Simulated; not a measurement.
Reactions of CH$_{5}$ClO$_{2}$Sn (`C[O][SnH]([OH])[Cl]`).

Isolated molecules relaxed with PBE0-D4/def2-TZVP; ΔE leaves out vibrations. CBS: MP2 limit from def2 TZ/QZ plus the TZ coupled-cluster correction, frozen cores. This one scheme is used for every species, atoms too. DFT in def2-TZVPP. B3LYP here is the variant with VWN-RPA as its local correlation; programs differ in this. Open shells (•) are unrestricted, without spin–orbit coupling. Spin–orbit coupling would lower the free atoms: a little for C, Cl, O; strongly for Sn. Elements past krypton have def2 core potentials. Bonds to Br, Sn are less sure, by a few kJ/mol each and by 10 to 20 or more in all where they break to atoms, as the def2 sets lack core-valence functions. Scalar relativity is left out up to krypton. Each species was taken in one conformer, which may not be the lowest.

```csv
reaction,HF/CBS(def2) (kJ/mol),B3LYP-D4 (kJ/mol),CCSD(T)/CBS(def2) (kJ/mol)
`C[O][SnH]([OH])[Cl]` + `OC1=NC1` → `COC1=NC1` + `[OH][SnH]([OH])[Cl]`,-22,-19,-21
`C[O][SnH]([OH])[Cl]` + HCl → `[OH][SnH]([Cl])[Cl]` + CH₃OH,-79,-67,-63
`C[O][SnH]([OH])[Cl]` → C• + Cl• + 5 H• + 2 O• + Sn•,2317,3336,3397
`C[O][SnH]([OH])[Cl]` + HBr → `C[O][SnH]([OH])[Br]` + HCl,-12,-13,-16
`C[O][SnH]([OH])[Cl]` → CH₃OH + `[OH][Sn][Cl]`,-17,-35,-9
`C[O][SnH]([OH])[Cl]` + CH₃OH → `C[O][SnH]([Cl])[O]C` + H₂O,8,0,-4
`C[O][SnH]([OH])[Cl]` + H₂S → `C[O][SnH]([SH])[Cl]` + H₂O,-31,-41,-43
`C[O][SnH]([OH])[Cl]` → `C[O][Sn][Cl]` + H₂O,-21,-50,-24
`C[O][SnH]([OH])[Cl]` + H₂ → `[OH][SnH2][Cl]` + CH₃OH,-14,8,13
`C[O][SnH]([OH])[Cl]` → Cl• + `C[O][SnH][OH]`•,298,365,404
```

Largest T1 diagnostic: 0.019, for `C[O][SnH][OH]`•.

Wall times of runs on species here (2 to 13 atoms): PBE0-D4/def2-TZVPP single point (18 runs), 0.05 to 7.5 s each on 2 to 4 threads, plus one NVIDIA H100 GPU for one of the runs; PBE0-D4/def2-TZVP vibrational analysis (13 runs), 0.15 s to 3 min each on 2 to 4 threads. They ran on various AMD EPYC, Arm Neoverse and Intel Xeon processors (where recorded). Some hosts and some GPUs were shared, so the times are rough. The program was a development build.
